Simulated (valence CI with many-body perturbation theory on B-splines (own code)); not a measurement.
## Energy levels of Rf⁴⁰⁺

Method: valence CI with perturbative core correlation (CI+MBPT): four valence electrons over a frozen Dirac-Fock core [Kr] 4d10 4f14, radial functions for each j: 11 s, 11 p, 9 d, 7 f, 5 g, 2 h, 1 i, with the one-electron correlation potential Σ1 (screened to all orders), the two-electron term Σ2, the three-electron term Σ3, Breit, model QED; selected single and double excitations, second order for the rest (own B-spline code, finite nucleus).

No measured spectrum was set against this ion. As an estimate, large intervals hold to a few tenths of a per cent, small ones and those within an open d or f shell to about a per cent. The list stops below the first excitations out of the core. The start configuration was taken from a lighter ion of the sequence.

Levels 1 to 5 of 5, with energies above the lowest level, (5s^2 5p1/2^2) J=0. "Leading %" is the weight of the configuration and term that name the level; weights of strongly mixed levels are sums over their largest components and can fall short. In the jj column 3d3/2^4 stands for four electrons in 3d with j = 3/2. Lifetimes count E1, E2, E3, M1 and M2 decay at the calculated energies, and are blank where another channel may lead or the interval is too uncertain; long ones can be off by a factor of two.

| No. | Configuration | Term | J | E (cm⁻¹) | Leading % | Second component | Lifetime | Leading jj |
| --- | --- | --- | --- | --- | --- | --- | --- | --- |
| 1 | 5s2.5p2 | 3P | 0 | 0 | 68 | 32 % 5s2.5p2 1S |  | 5s^2 5p1/2^2 (100 %) |
| 2 | 5s2.5p2 | 3P | 1 | 1281100 | 100 |  | 43.2 ns | 5s^2 5p1/2 5p3/2 (100 %) |
| 3 | 5s2.5p2 | 1D | 2 | 1306700 | 65 | 35 % 5s2.5p2 3P | 184 ns | 5s^2 5p1/2 5p3/2 (100 %) |
| 4 | 5s.5p3 | 3P° | 2 | 2033300 | 48 | 26 % 5s.5p3 5S° | 27.8 ps | 5s 5p1/2^2 5p3/2 (98 %) |
| 5 | 5s.5p3 | 3D° | 1 | 2118700 | 31 | 29 % 5s.5p3 1P° | 805 fs | 5s 5p1/2^2 5p3/2 (97 %) |

The ionisation energy to 5s2.5p 2P°_1/2 of the next ion comes out as 1662.1 eV. All 5 levels together are meant to be complete up to 2392100 cm⁻¹.

Cost: the run behind this took 96 s of wall time on one thread of Arm Neoverse V1. The host was shared with other jobs, which can slow a run.
